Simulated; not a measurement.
The numbers below are computed, except where a source is named.
Correlation energies from several functionals, in hartree. Species: Ra+ [Rn] 7s1; Ga2+ [Ar] 3d10 4s1; Mc [Rn] 5f14 6d10 7s2 7p3. Level of theory: non-relativistic Kohn-Sham, r2SCAN, spin-polarised, spherical densities, point nucleus; meta-GGA in the generalised Kohn-Sham scheme (a radial shooting solver on a logarithmic mesh with Libxc functionals). Every spin shell is full or empty, so the densities are truly spherical. Functionals are evaluated on that one density, not self-consistently.

| functional | Ra+ | Ga2+ | Mc |
|---|---|---|---|
| PW92 | -9.1466 | -2.6629 | -12.517 |
| VWN5 | -9.1828 | -2.6758 | -12.565 |
| PZ | -9.1574 | -2.6581 | -12.534 |
| Chachiyo | -9.0502 | -2.6232 | -12.395 |
| PBE | -5.4062 | -1.4049 | -7.6202 |
| PBEsol | -6.0450 | -1.6074 | -8.4614 |
| LYP | -4.7310 | -1.4186 | -6.3898 |
| P86 | -6.0792 | -1.5918 | -8.5179 |
| PW91 | -5.7979 | -1.5273 | -8.1384 |
| OP (B88) | -4.6414 | -1.3730 | -6.3050 |
| TPSS | -5.4021 | -1.4067 | -7.6123 |
| r2SCAN | -5.4548 | -1.4206 | -7.6660 |
| B95 | -6.7353 | -1.6891 | -9.5387 |
| Tao-Mo | -5.2878 | -1.3412 | -7.4865 |

Time and hardware: 3 timed runs behind this took 0.25 to 0.51 s of wall time each, on one thread (processor not recorded).
